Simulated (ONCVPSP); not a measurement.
How hard is this Sr (Z = 38) ONCV potential?

ONCVPSP 4.0.1 input, shortened (lines: element, Z, core and valence counts, functional; n l f; lmax; l rc ep ncon nbas qcut; lloc lpopt rc5 dvloc0; l nproj debl; icmod fcfact rcfact), LDA (Perdew-Zunger), scalar-relativistic:

```
  Sr 38.00    8    1        3      upf
    1    0    2.00
    2    0    2.00
    2    1    6.00
    3    0    2.00
    3    1    6.00
    3    2   10.00
    4    0    2.00
    4    1    6.00
    5    0    2.00
    2
    0    2.90    0.00    4    8    1.80
    1    2.95    0.03    4    7    2.20
    2    2.35    0.02    4    7    3.80
    4    1    1.75    4.00
    0    3    0.80
    1    1    1.20
    2    2    2.70
    0    0.00    0.00
```

In the d channel the program set the typed energies aside and used 0.050, 2.750 Ha.

Problem. For each optimised wave give the share of its norm inside rc, the residual kinetic energy above qcut (Ha) and the cutoffs (Ha) for errors of 10, 1, 0.1 and 0.01 mHa per electron.

Solution.

```
         wave  norm inside rc  residual KE  10 mHa  1 mHa  0.1 mHa  0.01 mHa
           5s           0.172      8.0e-04     0.7    1.7     11.5      20.9
s projector 2           0.282      6.4e-02     7.0   25.3     30.1      39.6
s projector 3           0.169      1.9e-01     6.0   33.2     39.0      55.8
p projector 1           0.142      1.5e-02     3.5   15.2     17.9      28.6
d projector 1           0.076      7.6e-04     4.3    7.0     21.8      30.1
d projector 2           0.154      5.9e-02     9.8   23.5     38.7      43.7
```

The occupied waves need 1.7 Ha and 11 Ha for 1 and 0.1 mHa. The cutoffs count occupied waves only; projector 3 of the s channel, the hardest unoccupied one, needs 33 Ha at the loose tolerance. Note: ghosts flagged at negative energy: s at -37.7 eV; GHOST(+) flagged for s at 123.2 eV, s at 281.4 eV, s at 518.5 eV. A true bound ghost makes a file unfit for plane-wave use. 1 of 4 tests not solved or not reliable.

Cost: the ONCVPSP run behind this took 3.1 s (wall time) on one thread (processor not recorded).
